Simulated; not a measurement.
All-electron atom: the potassium ion K17+ in [He]. Calculated with a radial shooting solver on a logarithmic mesh with Libxc functionals: Dirac Kohn-Sham, PBEsol, spin-unpolarised, spherical densities, finite nucleus; Fermi nuclear charge, rms radius 3.4349 fm.

Radial electron density D(r) = 4 pi r^2 rho(r):

| r (bohr) | D(r) (e/bohr) |
|---|---|
| 0.006908 | 2.029 |
| 0.007604 | 2.390 |
| 0.00837 | 2.808 |
| 0.009213 | 3.289 |
| 0.01014 | 3.840 |
| 0.01116 | 4.468 |
| 0.01229 | 5.178 |
| 0.01353 | 5.975 |
| 0.01489 | 6.862 |
| 0.01639 | 7.841 |
| 0.01804 | 8.908 |
| 0.01986 | 10.06 |
| 0.02186 | 11.28 |
| 0.02406 | 12.55 |
| 0.02649 | 13.85 |
| 0.02916 | 15.14 |
| 0.03209 | 16.39 |
| 0.03533 | 17.55 |
| 0.03889 | 18.57 |
| 0.0428 | 19.38 |
| 0.04712 | 19.93 |
| 0.05186 | 20.17 |
| 0.05709 | 20.06 |
| 0.06284 | 19.56 |
| 0.06917 | 18.67 |
| 0.07614 | 17.41 |
| 0.08382 | 15.82 |
| 0.09226 | 13.98 |
| 0.1016 | 11.97 |
| 0.1118 | 9.902 |
| 0.1231 | 7.890 |
| 0.1355 | 6.032 |
| 0.1491 | 4.407 |
| 0.1641 | 3.062 |
| 0.1807 | 2.014 |
| 0.1989 | 1.247 |
| 0.2189 | 0.7223 |
| 0.241 | 0.3888 |
| 0.2652 | 0.1930 |
| 0.292 | 0.08766 |
| 0.3214 | 0.03609 |
| 0.3538 | 0.01334 |
| 0.3894 | 0.004382 |
| 0.4286 | 0.001263 |
| 0.4718 | 0.0003153 |

D(r) has 1 maximum, at r = 0.0527 bohr.

Cost: the run behind this took 0.02 s of wall time on one thread of Intel Xeon Platinum 8375C. The host was shared with other jobs.
